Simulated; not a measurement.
The numbers below are computed, except where a source is named.
Ionisation ladder of radium, from Ra to Ra8+. Each ion is in the ground configuration listed by NIST, and IE = E(next ion) - E(this ion). Level of theory: scalar-relativistic Kohn-Sham, PBE, spin-polarised, spherical densities, point nucleus; open shells are filled with parallel spins first (spin-orbit coupling, left out, can overturn this in heavy ions) (a radial shooting solver on a logarithmic mesh with Libxc functionals).

species  configuration  E (hartree)  IE, Delta-SCF (eV)  -e(HOMO) (eV)     HOMO  <r> HOMO (bohr)  IE, NIST (eV)    kind  error (eV)
Ra            [Rn] 7s2  -24974.3111               5.294          3.282       7s             4.74          5.278    exp.      +0.015
Ra+           [Rn] 7s1  -24974.1165              10.299          7.983    7s up             4.28         10.147    exp.      +0.152
Ra2+              [Rn]  -24973.7381              33.588         28.659       6p             2.06             31  theory      +2.588
Ra3+          [Hg] 6p5  -24972.5037              43.735         38.625  6p down             2.00             41  theory      +2.735
Ra4+          [Hg] 6p4  -24970.8965              54.199         48.946  6p down             1.94             53  theory      +1.299
Ra5+          [Hg] 6p3  -24968.9047              68.188         62.514    6p up             1.88             64  theory      +4.188
Ra6+          [Hg] 6p2  -24966.3988              79.751         73.979    6p up             1.84             82  theory      -2.249
Ra7+          [Hg] 6p1  -24963.4680              91.484         85.639    6p up             1.80             97  theory      -5.516
Ra8+              [Hg]  -24960.1061              127.95         121.05       6s             1.53            124  theory        +4.0

Reference values: NIST Atomic Spectra Database (exp. = measured, semi-emp. = semi-empirical, theory = theoretical value adopted there). Errors are taken from the NIST values before rounding. The ionisation energy per charge of the ion left behind rises most, in proportion, at Ra2+ ([Rn]), from 5.149 to 11.196 eV. Open shells are spherical and high-spin; term and fine-structure splittings are not resolved. Spin-orbit splitting is averaged out at the scalar-relativistic level.

Time and hardware: 10 timed runs behind this needed 0.34 to 3.9 s of wall time each (median 0.36 s), on one thread (processor not recorded).
